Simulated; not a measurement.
`[SiH3][SiH]1[CH2][SbH]1` + `N=C(O)F` → `O/C(F)=N/[SiH3]` + `[CH2]1[SiH2][SbH]1` at 400 K and 1 bar (cleavage of the Si–Si bond).

Isolated molecules relaxed with PBE0-D4/def2-TZVP; ΔE leaves out vibrations. CBS: MP2 limit from def2 TZ/QZ plus the TZ coupled-cluster correction, frozen cores. def2 core potentials past Kr. For Sb outer-core shells are correlated without core-valence functions, which leaves a few kJ/mol of doubt a bond. Each species was taken in one conformer, which may not be the lowest.

```csv
species,CCSD(T)/CBS energy (Eh),H − E (kJ/mol),S (J/(mol·K))
`[SiH3][SiH]1[CH2][SbH]1`,-860.41383,211.8,410.2
`N=C(O)F`,-268.91127,121.3,287.9
`O/C(F)=N/[SiH3]`,-559.20990,171.6,361.3
`[CH2]1[SiH2][SbH]1`,-570.12740,155.0,335.4
```

H − E and S are ideal-gas, rigid-rotor, harmonic terms from PBE0-D4/def2-TZVP, for one conformer and one mirror image of each species. 1 Eh = 2625.50 kJ/mol, R = 8.31446 J/(mol·K).

Problem. By hand: ΔE, ΔH, ΔS and ΔG.

Solution. ΔE = (-559.20990) + (-570.12740) − (-860.41383) − (-268.91127) = -0.01220 Eh = -32.0 kJ/mol. Δ(H − E) = 171.6 + 155.0 − 211.8 − 121.3 = -6.5, so ΔH = -38.5 kJ/mol. ΔS = 361.3 + 335.4 − 410.2 − 287.9 = -1.4 J/(mol·K). ΔG = -38.5 − 400 × (-1.4)/1000 = -37.9 kJ/mol.

Problem. By hand: the equilibrium constant, and the temperature at which ΔG would vanish if ΔH and ΔS stayed fixed.

Solution. log₁₀ K = −ΔG/(RT ln 10) = 4.9. ΔG = 0 at ΔH/ΔS = 27500 K, far beyond where these terms or the molecules hold.

The number of gas molecules stays the same, so ΔS is small and ΔH decides. A doubt of 5 kJ/mol in ΔE shifts log₁₀ K by 0.7 here. Other conformers and mirror images would add mixing entropy, several J/(mol·K) or more a flexible species. Modes under 60 cm⁻¹, often nearly free rotors, make the harmonic entropy too high. These are equilibria of isolated gas molecules and say nothing of rates. Largest T1 diagnostic: 0.014 (customary marks: 0.02 for closed shells, 0.045 for open ones).

Wall times of runs on species here (6 to 11 atoms): PBE0-D4/def2-TZVP relaxation (4 runs), 15 s to 2.5 min each; PBE0-D4/def2-TZVP vibrational analysis (4 runs), 36 s to 2.5 min each. They ran on 2 to 4 threads of various AMD EPYC, Arm Neoverse and Intel Xeon processors (where recorded). Some hosts were shared with other jobs. The program was a development build.
